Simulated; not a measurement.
`[CH3][Mo](=[NH])(=[NH])[NH2]` + HCl → `[CH3][Mo](=[NH])(=[NH])[Cl]` + NH₃  (ligand exchange at a Mo–N bond)

Computed with an electronic-structure code on PBE0-D4/def2-TZVP structures; ΔE is electronic, products minus reactants. CBS: MP2 limit from def2 TZ/QZ plus the TZ coupled-cluster correction, frozen cores. This one scheme is used for every species. DFT in def2-TZVPP. Elements past krypton have def2 core potentials. For Mo outer-core shells are correlated without core-valence functions, which leaves a few kJ/mol of doubt a bond. Each species was taken in one conformer, which may not be the lowest.

Task: Is it downhill or uphill in electronic energy at CCSD(T)/CBS, and by how much? (An estimate is asked.)

Result: Computed: Downhill: ΔE = -75.0 kJ/mol.

Task: What do these levels give: revPBE-D4, BLYP-D4, BHLYP-D4, ωB97X-V, B2PLYP, revPBE, RPA@PBE/def2-TZVPP, HF/def2-SVP, CCSD/def2-SVP, CCSD/def2-TZVPP, HF/def2-QZVPP, MP2/CBS(def2)? (Estimate.)

Result: the program gave: revPBE-D4 -70.1, BLYP-D4 -68.8, BHLYP-D4 -75.0, ωB97X-V -69.5, B2PLYP -77.9, revPBE -74.0, RPA@PBE/def2-TZVPP -65.7, HF/def2-SVP -74.7, CCSD/def2-SVP -66.5, CCSD/def2-TZVPP -70.2, HF/def2-QZVPP -77.8, MP2/CBS(def2) -92.4 kJ/mol.

Largest T1 diagnostic among the species: 0.022, so the coupled-cluster value is less sure than usual.

Leaving LDA and LC-ωPBE aside and taking each functional with its dispersion term where it has one, the values, not all of them listed here, spread over 13.4 kJ/mol, from PBE-QIDH to CAM-B3LYP-D4. LDA lies +8.4 kJ/mol from PBE without D4. From BLYP to BHLYP (50 % exact exchange), in def2-TZVPP and without D4, ΔE moves by −3.9 kJ/mol.

Wall-clock times of runs on species here (2 to 12 atoms): BLYP-D4/def2-TZVPP single point (4 runs), 0.2 to 3.1 s each; BHLYP-D4/def2-TZVPP single point (4 runs), 0.25 to 4.5 s each; CCSD(T)/def2-SVP single point (4 runs), 0.1 to 22 s each; PBE0-D4/def2-TZVP vibrational analysis (4 runs), 1.5 s to 3.6 min each. They ran on 2 to 4 threads of various AMD EPYC, Arm Neoverse and Intel Xeon processors (where recorded). Some hosts were shared, and the program was a development build.
